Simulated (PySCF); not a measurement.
C2H2F3O2, charge +2, quartet, geometry from GFN2-xTB of the parent state (a state made from the parent by changing its charge; the spin is typed, not shown lowest).

Here is a job for PySCF.
```python
from pyscf import gto, scf, dft

mol = gto.M(
    atom='''
O     1.143908   -0.508028    1.525917
C     0.761351   -0.215173    0.480819
O     1.779577    0.010549   -0.623972
C    -0.663184    0.098301   -0.097993
F    -0.926334    1.377105    0.076635
F    -0.649952   -0.162145   -1.410060
F    -1.556010   -0.650249    0.495057
H     2.703004   -0.268661   -0.400639
H     1.510780   -0.132673   -1.566562
''',
    basis='3-21g',
    charge=2,
    spin=3,
    verbose=4,
)

mf = dft.UKS(mol)
mf.xc = 'm062x'
mf.kernel()
```

What does this run give for the nuclear repulsion energy, number of basis functions, HOMO energy, <S^2>, total energy?


- nuclear repulsion energy = 346.2902 Eh
- number of basis functions = 67
- HOMO energy = -20.73 eV
- <S^2> = 3.762
- total energy = -522.9952 Eh

These values belong to the state on which the SCF converged, which isn't shown to be the lowest.
